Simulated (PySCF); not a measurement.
C3H8O2Si.
SMILES with atom numbers: `[CH2:1]1[CH2:2][O:3][SiH2:4][O:5][CH2:6]1` (hydrogens: H7, H8 on C1; H9, H10 on C2; H11, H12 on Si4; H13, H14 on C6)

Structure optimised with GFN2-xTB, isolated species.

(1) Give the optimised bond lengths and angles.

Answers

(1) 
```tsv
bond	length (Å)	order
C1–C2, C1–C6	1.525	single
C2–O3, O5–C6	1.401	single
O3–Si4, Si4–O5	1.632	single
C1–H7, C1–H8	1.091	single
C2–H9 and 3 like bonds	1.097	single
Si4–H11, Si4–H12	1.456	single
```

Bonds in one row agree within 0.01 Å and their mean is given. Orders are formal, as drawn. A selection of angles:
```tsv
angle	degrees
C2–C1–C6	110.7
C2–C1–H7	108.7
H7–C1–H8	109.4
C1–C2–O3	112.4
C1–C2–H9	109.7
O3–C2–H9	109.2
O3–C2–H10	106.8
H9–C2–H10	108.4
C2–O3–Si4	122.2
O3–Si4–O5	108.6
O3–Si4–H11	108.6
O3–Si4–H12	107.2
H11–Si4–H12	116.5
```

Dihedral angles: C6–C1–C2–O3 -60° (synclinal); C1–C2–O3–Si4 37° (synclinal); C2–O3–Si4–O5 -12° (synperiplanar); O3–Si4–O5–C6 12° (synperiplanar); Si4–O5–C6–C1 -37° (synclinal); C2–C1–C6–O5 60° (synclinal).

Si4 (oxygen-bound silicon) is distorted tetrahedral (angles from 107.2° to 116.5°). Of the pairs four or more bonds apart, Si4···H7 is among the closest relative to their van der Waals radii: 3.14 Å, 95 % of the sum of Bondi's values. The 6-membered ring C1–C2–O3–Si4–O5–C6 has internal angles of 108.6° to 122.2°; it is puckered, 0.20 Å rms from its mean plane, widest ring torsion 60°.

Point group: Cs (tolerance 0.08 Å). Not checked by GFN2-xTB frequencies. One conformer, not necessarily the lowest.

These are computed values.

Timing: the PBE0/pcSseg-1 NMR shielding run behind this (14 atoms in its input) took 14 s of wall time on one thread (processor not recorded).
